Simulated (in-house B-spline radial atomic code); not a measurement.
## Ionising Rn76+ with different functionals

Computed with a radial B-spline atomic code at the basis-set limit: four-component Dirac-Coulomb Hamiltonian, Fermi nucleus of rms radius 5.6915 fm, spin-restricted, spherical fractional occupations for the functionals. The ionisation energy is the difference of two self-consistent energies, [He] 2s2 2p6 → [He] 2s2 2p5, without Breit or QED terms; ε is the level of the shell that loses the electron (mean over j). The electron is taken from both j subshells in proportion to 2j + 1, so the result is a j average, not the step between ground levels.

```json
{"method": "LDA PW92", "rung": "LDA", "ΔSCF (eV)": "?", "-ε(2p) (eV)": "?"}
{"method": "BLYP", "rung": "GGA", "ΔSCF (eV)": "?", "-ε(2p) (eV)": "?"}
{"method": "RPBE", "rung": "GGA", "ΔSCF (eV)": "22778.8", "-ε(2p) (eV)": "22569.7"}
{"method": "PW91", "rung": "GGA", "ΔSCF (eV)": "22780.9", "-ε(2p) (eV)": "22571.6"}
```

Q: What does LDA PW92 give?

A: ΔSCF 22770.6 eV, and -ε(2p) = 22561.5 eV.

Q: What does BLYP give?

A: ΔSCF 22780.6 eV, and -ε(2p) = 22571.4 eV.

Q: How do they compare with the NIST value?

A: NIST lists 21770 eV ± 110 (tabulated theory, ground level to ground level). Errors run from +1000.6 to +1010.9 eV. The correlated functionals all miss on the same side by more than they spread, so the cause is common to them (Breit-QED terms, spin polarisation, the choice among j levels, multiplet and fine-structure energies, or a listed next ion that isn't the cheapest removal here) and closeness doesn't rank the functionals.

Timing: 4 timed runs behind this took 0.3 to 0.68 s of wall time each, on one thread (processor not recorded).
